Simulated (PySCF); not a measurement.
A PySCF script (with the pyscf-properties extension) for the NMR shieldings of `CC[Si@@]1(F)C[SiH2][C@H]1C#N`, C$_{5}$H$_{10}$FNSi$_{2}$, on a GFN2-xTB geometry:

```python
import basis_set_exchange as bse
import numpy as np
from pyscf import gto, dft
from pyscf.prop import nmr

atoms = """
C     1.890768    1.346016    0.119860
C     1.947305   -0.119860   -0.303840
Si    0.287654   -1.009149   -0.141750
F     0.486266   -2.546712   -0.646653
C    -0.709548   -0.985198    1.488189
Si   -2.262586   -0.246237    0.635195
C    -1.274872   -0.310713   -1.037477
C    -1.127128    0.937830   -1.681108
N    -0.991995    1.970543   -2.163595
H     1.183681    1.895028   -0.496566
H     1.582354    1.437543    1.158693
H     2.868839    1.810792    0.013791
H     2.283136   -0.177326   -1.340670
H     2.697915   -0.641582    0.292933
H    -0.862689   -1.971289    1.917544
H    -0.294949   -0.365899    2.277925
H    -3.441114   -1.110976    0.604115
H    -2.581051    1.117080    1.047794
H    -1.691791   -1.020639   -1.751843
"""
names = dict.fromkeys(["C", "Si", "F", "N", "H"], "pcSseg-1")
basis = {el: gto.basis.parse(bse.get_basis(n, elements=[el], fmt="nwchem")) for el, n in names.items()}
mol = gto.M(atom=atoms, basis=basis, charge=0, verbose=0)
mf = dft.RKS(mol, xc="PBE0")
mf.grids.level = 2
mf.grids.alignment = dft.numint.BLKSIZE   # the property module wants whole blocks of grid points
mf.conv_tol = 1e-9
mf.kernel()

calc = nmr.RKS(mf)   # GIAO
C = mf.mo_coeff
Co = C[:, mf.mo_occ > 0]
resp = mf.gen_response(singlet=True, hermi=2)
def vind(x):   # induced exchange potential for any number of trial vectors
    d = np.einsum("pi,xij,qj->xpq", C, 2 * x.reshape(-1, C.shape[1], Co.shape[1]), Co, optimize=True)
    return np.einsum("xpq,pi,qj->xij", resp(d - d.transpose(0, 2, 1)), C, Co, optimize=True).ravel()
mo1, _ = nmr.rhf.solve_mo1(calc, with_cphf=vind)
sigma = calc.kernel(mo1)
for i, s in enumerate(sigma):   # ppm
    w = np.linalg.eigvalsh((s + s.T) / 2)
    print("%2d %-2s iso %8.1f  s11 %8.1f  s22 %8.1f  s33 %8.1f" % (i, mol.atom_pure_symbol(i), w.mean(), *w))
```

Problem. Give the expected output.

Solution. 
```
 0 C  iso    179.8  s11    175.0  s22    176.6  s33    187.6
 1 C  iso    172.5  s11    161.9  s22    174.7  s33    181.0
 2 Si iso    316.6  s11    264.6  s22    314.3  s33    371.0
 3 F  iso    333.7  s11    303.8  s22    344.3  s33    353.0
 4 C  iso    182.8  s11    155.9  s22    188.6  s33    203.9
 5 Si iso    389.8  s11    354.0  s22    397.7  s33    417.6
 6 C  iso    179.3  s11    159.7  s22    178.8  s33    199.4
 7 C  iso     64.0  s11    -54.4  s22    -46.6  s33    293.1
 8 N  iso    -27.0  s11   -193.0  s22   -163.2  s33    275.2
 9 H  iso     29.8  s11     24.0  s22     29.4  s33     36.0
10 H  iso     30.9  s11     26.4  s22     29.9  s33     36.3
11 H  iso     30.3  s11     25.1  s22     27.5  s33     38.3
12 H  iso     30.2  s11     26.2  s22     28.4  s33     36.1
13 H  iso     30.6  s11     25.7  s22     28.9  s33     37.0
14 H  iso     30.8  s11     26.5  s22     27.6  s33     38.3
15 H  iso     30.7  s11     26.8  s22     28.2  s33     37.2
16 H  iso     26.8  s11     23.5  s22     24.3  s33     32.7
17 H  iso     27.0  s11     24.4  s22     24.9  s33     31.5
18 H  iso     29.7  s11     25.4  s22     28.4  s33     35.3
```

These numbers come from an equivalent density-fitted implementation of the same equations, which agrees with the script to about 0.01 ppm for H and up to a few tenths of a ppm for heavy atoms, so last digits may differ.

Size and cost of the density-fitted run: 217 basis functions, 83 s wall time on 1 thread of an Arm Neoverse N1, shared host; peak memory 0.89 GiB.
